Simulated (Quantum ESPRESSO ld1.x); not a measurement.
The numbers below are computed, except where a source is named.
A nucleus of charge 96.8 with 95 electrons, 95 electrons, occupied as [Rn] 5f9. Level of theory: Dirac Kohn-Sham, BLYP, spin-unpolarised, spherical densities, point nucleus; open shells fill j = l - 1/2 first (ld1.x of Quantum ESPRESSO 7.5).

Normalised radial functions P(r) = r R(r) (large component), r in bohr:

| r | 5f7/2 |
|---|---|
| 0.0009372 | 0.0000 |
| 0.001455 | 0.0000 |
| 0.002278 | 0.0000 |
| 0.003536 | 0.0000 |
| 0.005491 | 0.0000 |
| 0.008594 | 0.0001 |
| 0.01334 | 0.0004 |
| 0.02089 | 0.0021 |
| 0.03243 | 0.0092 |
| 0.05036 | 0.0357 |
| 0.07882 | 0.1171 |
| 0.1224 | 0.2864 |
| 0.19 | 0.4670 |
| 0.2974 | 0.3523 |
| 0.4618 | -0.2393 |
| 0.7228 | -0.8501 |
| 1.122 | -0.8886 |
| 1.743 | -0.5604 |
| 2.727 | -0.2467 |
| 4.235 | -0.0745 |

5f7/2: eigenvalue -13.732 eV, 1 radial node at r = 0.398 bohr, <r> = 1.29 bohr, 90 % of the charge inside 2.13 bohr.

Cost: the calculation behind this took 1.9 s of wall time on one thread (processor not recorded).
